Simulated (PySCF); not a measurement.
# Substituent effects on chemical shifts

Parent skeleton `[CH3:1][CH2:2][C:3](=[O:4])[O:5][CH3:6]`; one hydrogen on atom 1 is replaced by X. Hydrogens on one atom are averaged.

PySCF 2.14 calculation with geometry from GFN2-xTB and shieldings: GIAO PBE0/pcSseg-1; isolated molecule, a single conformation, non-relativistic, one averaged value for each set of equivalent atoms.

Referencing at the same level of theory: ¹³C (186.93 ppm) and ¹H (31.72 ppm) vs TMS; ¹⁷O (336.08 ppm) vs H2O.

Parent (X = H): C1 10.6, C2 30.3, C3 181.2, O4 438.6, O5 187.1, C6 53.6, H(C1) 1.12, H(C2) 2.34, H(C6) 3.85 ppm. Effects are Δδ = δ(X) − δ(H), positive for deshielding.

Known members:
```
   X     C1    C2     C3      O4     O5    C6  H(C1)  H(C2)  H(C6)
SO3-  +44.3  +8.1  -11.1  -103.3  -20.1  -1.9  +1.36  -0.10  -0.15
```

Four more derivatives gave (Δδ, ppm):
| compound | C1 | C2 | C3 | O4 | O5 | C6 | H(C1) | H(C2) | H(C6) |
| --- | --- | --- | --- | --- | --- | --- | --- | --- | --- |
| 1 | +52.9 | +4.3 | -3.0 | -0.7 | +2.7 | +0.1 | +3.33 | +0.50 | +0.02 |
| 2 | +23.8 | +0.2 | -1.9 | -0.3 | +0.2 | +0.9 | +1.85 | +0.39 | +0.06 |
| 3 | +45.5 | +2.7 | -0.3 | -28.0 | +9.6 | +0.2 | +2.20 | +0.52 | +0.22 |
| 4 | +34.4 | +10.8 | -2.8 | +0.2 | +2.1 | +0.4 | +2.59 | +0.37 | +0.03 |

Their substituents are COCF3, Cl, OCOCH3, SO3H. Which is which?

Answers

1: X = OCOCH3 (COC(=O)CCOC(C)=O); 2: X = COCF3 (COC(=O)CCC(=O)C(F)(F)F); 3: X = SO3H (COC(=O)CCS(=O)(=O)O); 4: X = Cl (COC(=O)CCCl).

Unscaled 17O shifts of doubly bonded oxygen tend to come out too high, by tens of ppm or more. Experimental scales use liquid or dissolved standards, which lie at an offset from isolated H2O (liquid H2O: subtract about 36 ppm).

Timing: 6 timed runs behind this (PBE0/pcSseg-1 NMR shielding; inputs of 14 to 20 atoms) took 8.8 to 61 s of wall time each (median 41 s), on one thread of Arm Neoverse V1 or Arm Neoverse V2 (where recorded). Some hosts were shared, so the times are rough.
